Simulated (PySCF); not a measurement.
Highest occupied level (eV) of eight compounds of closed-shell metals: PBE beside CAM-B3LYP, computed with PySCF for isolated molecules in the bases named; differences from unrounded values. The eight are the first of their class met in an unordered collection, after screening for sound electronic states; none was chosen by its value. Each molecule has one DFT geometry for both levels.

| molecule | basis | CAM-B3LYP | PBE | difference |
|---|---|---|---|---|
| Al(Cl)(Me)(SMe) (C2H6AlClS), SMILES C[S][Al]([Cl])[CH3] | def2-TZVP | -8.53 | -6.05 | 2.48 |
| Al(Cl)(SeH)2 (AlClH2Se2), SMILES [Cl][Al]([SeH])[SeH] | def2-TZVP | -8.73 | -6.35 | 2.38 |
| Ga(Cl)(Br)(OH) (BrClGaHO), SMILES [Br][Ga]([OH])[Cl] | def2-TZVP | -10.21 | -7.55 | 2.66 |
| Al(F)(Me)2(NH3) (C2H9AlFN), SMILES N.[CH3][Al]([CH3])[F] (of its parts, which are bonded in the computed structure), neutral, multiplicity 1 | def2-TZVP | -8.43 | -5.73 | 2.70 |
| CH6AlNO2, SMILES C[NH][Al]([OH])[OH] | def2-TZVP | -8.04 | -5.25 | 2.79 |
| C₂H₈AlN, SMILES C[N](C)[AlH2] | def2-TZVP | -7.80 | -5.27 | 2.53 |
| AlH₆NO₂Si, SMILES N[SiH2][Al]([OH])[OH] | def2-TZVP | -8.51 | -5.76 | 2.75 |
| C3H8Mg, SMILES C[CH](C)[MgH] | def2-TZVP | -7.40 | -4.98 | 2.42 |

PBE lies below CAM-B3LYP in 0 and above it in 8 of the eight; the mean signed difference is 2.59 and the largest 2.79 eV.
